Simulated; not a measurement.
Reactions of C2H5ClOSi (`C=C[SiH](O)Cl`).

Program: an electronic-structure code. Geometries: PBE0-D4/def2-TZVP. ΔE: electronic, gas phase. CCSD(T)/CBS adds triple-zeta CCSD(T) − MP2 to the extrapolated MP2 energy (def2 sets, frozen cores). Functionals use def2-TZVPP. B3LYP here is the variant with VWN-RPA as its local correlation; programs differ in this. For Ge outer-core shells are correlated without core-valence functions, which leaves a few kJ/mol of doubt a bond. Scalar relativity is left out up to krypton. One conformer a species, not always the lowest.

| reaction | CCSD(T)/CBS(def2) (kJ/mol) |
| --- | --- |
| `C=C[SiH](O)Cl` + `O[SiH](O)S[SiH3]` → `O[SiH](O)S[SiH](O)Cl` + `C=C[SiH3]` | -3 |
| `C=C[SiH](O)Cl` + `C=C[SiH](O)[SiH](O)O` → `C=C[Si@H](O)[Si@@H](O)Cl` + `C=C[SiH](O)O` | ? |
| `C=C[SiH](O)Cl` + `O[SiH2]C(F)Cl` → `C=C[SiH](O)[SiH2]O` + `FC(Cl)Cl` | 189 |
| `C=C[SiH](O)Cl` + `Cl[SiH2][S][GeH3]` → `C=C[SiH](Cl)S[SiH2]Cl` + `[OH][GeH3]` | 60 |

Fill in the missing values. (An estimate is asked.)

Computed: `C=C[SiH](O)Cl` + `C=C[SiH](O)[SiH](O)O` → `C=C[Si@H](O)[Si@@H](O)Cl` + `C=C[SiH](O)O`: -4.6 kJ/mol.

Largest T1 diagnostic: 0.012, for `C=C[SiH](O)[SiH](O)O`.

Wall times of runs on species here: PBE0-D4/def2-TZVP vibrational analysis (7 runs), 11 s to 2.9 min each. They ran on 2 to 4 threads of Arm Neoverse V2 or Intel Xeon 6975P-C (where recorded). Some shared hosts; development build.
